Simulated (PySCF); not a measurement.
Predicted microwave data (wB97X-D/def2-SVPD in PySCF (dipole) on a GFN2-xTB geometry, gas phase) for one isomer of C4H11O2P:

- Rotational constants: A = 2766, B = 1815, C = 1603 MHz
- Dipole components: |μa| = 1.90 D, |μb| = 2.03 D, |μc| = 1.09 D
- Inertial defect: -146.00 u·Å²
- κ: -0.64

Question: Which structure is it? (One computed conformer of each.)
A. `[CH3:1][CH2:2][CH2:3][P@@H:4](=[O:5])[CH2:6][OH:7]` with C1–C2–C3–P4 63°, C2–C3–P4–O5 44°, C3–P4–C6–O7 -71°, P4–C6–O7–H -50°
B. `[CH3:1][CH:2]([CH3:3])[P@@:4]([CH3:5])(=[O:6])[OH:7]` with C1–C2–P4–C5 53°, C2–P4–O7–H -120°

Answer: B. It is CC(C)[P@@](C)(=O)O, an asymmetric top, point group C1. The candidates at the same level (rigid rotor, commonest isotopes):

```
            SMILES  A (MHz)  B (MHz)  C (MHz)  μa (D)  μb (D)  μc (D)  Δ (u·Å²)  point group                        rotor
CC(C)[P@@](C)(=O)O     2766     1815     1603    1.90    2.03    1.09   -146.00           C1               asymmetric top
   CCC[P@@H](=O)CO     4262     1241     1145    1.09    1.86    2.49    -84.34           C1  near-prolate asymmetric top
```

`CCC[P@@H](=O)CO` has A 54 % too high. No structure here is proved a minimum.

Of two timed runs behind this (TDDFT wB97X-D/def2-SVPD; inputs of 18 atoms), the shorter took 67 s of wall time and the longer 2.9 min, on one thread (processor not recorded).
